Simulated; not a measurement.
Values are calculated unless marked as measured or tabulated.
Hs, configuration [Rn] 5f14 6d4 7s2 7d2 (not the ground configuration). Code: a radial shooting solver on a logarithmic mesh with Libxc functionals. Model: scalar-relativistic Kohn-Sham, r2SCAN, spin-polarised, spherical densities, finite nucleus; open shells are filled with parallel spins first (spin-orbit coupling, left out, can overturn this in heavy ions); meta-GGA in the generalised Kohn-Sham scheme; Fermi nuclear charge, rms radius 5.97 fm (estimated from 0.836 A^(1/3) + 0.57 fm). Some entries of the table are withheld. Estimate them.

orbital,occ.,eigenvalue (hartree),r(max) (bohr),<1/r> (bohr^-1)
1s down,1,-6405.933,0.005801,170.6
1s up,1,-6405.932,0.005801,170.6
2s up,1,-1282.883,0.03681,40.33
2s down,1,-1282.877,0.03681,40.33
2p up,3,-988.4271,0.03346,29.85
2p down,3,-988.4210,0.03346,29.85
3s up,1,-341.1424,0.1059,14.51
3s down,1,-341.1417,0.1059,14.51
3p up,3,-261.9385,0.1132,11.66
3p down,3,-261.9376,0.1132,11.66
3d up,5,-209.8818,0.09364,10.55
3d down,5,-209.8780,0.09364,10.55
4s up,1,-95.90109,0.2348,6.351
4s down,1,-95.89687,0.2348,6.350
4p up,3,-70.17706,0.2595,5.277
4p down,3,-70.17428,0.2595,5.277
4d up,5,-50.25629,0.2621,4.731
4d down,5,-50.25221,0.2621,4.731
4f up,7,-31.22191,0.2222,4.375
4f down,7,-31.21754,0.2222,4.375
5s up,1,-24.17130,0.4718,2.971
5s down,1,-24.15748,0.4718,2.971
5p up,3,-15.77752,0.5351,2.469
5p down,3,-15.76664,0.5352,2.468
5d up,5,-8.65351,0.5902,2.101
5d down,5,-8.64484,0.5904,2.101
6s up,1,-4.40789,0.9567,1.313
6s down,1,-4.36357,0.9534,1.327
6p up,3,-2.28641,1.163,1.008
6p down,3,-2.18505,1.152,1.027
5f up,7,-2.09730,(1),1.627
5f down,7,-2.07668,(2),1.636
7s up,1,(3),2.195,0.5244
6d up,4,-0.64487,1.545,0.6899
7s down,1,(4),2.273,0.4920
6d down,0,-0.51307,1.533,0.6822
7p up,0,-0.25069,(5),0.3580
7p down,0,-0.19509,(6),0.3715
7d up,2,-0.04526,6.196,0.1667

Answer. 
(1) 5f up r(max) (bohr): 0.6686
(2) 5f down r(max) (bohr): 0.6682
(3) 7s up eigenvalue (hartree): -0.64494
(4) 7s down eigenvalue (hartree): -0.55659
(5) 7p up r(max) (bohr): 3.002
(6) 7p down r(max) (bohr): 2.942

Cost: the calculation behind this took 0.47 s of wall time on one thread of Arm Neoverse N1. The host was shared, so the time is rough.
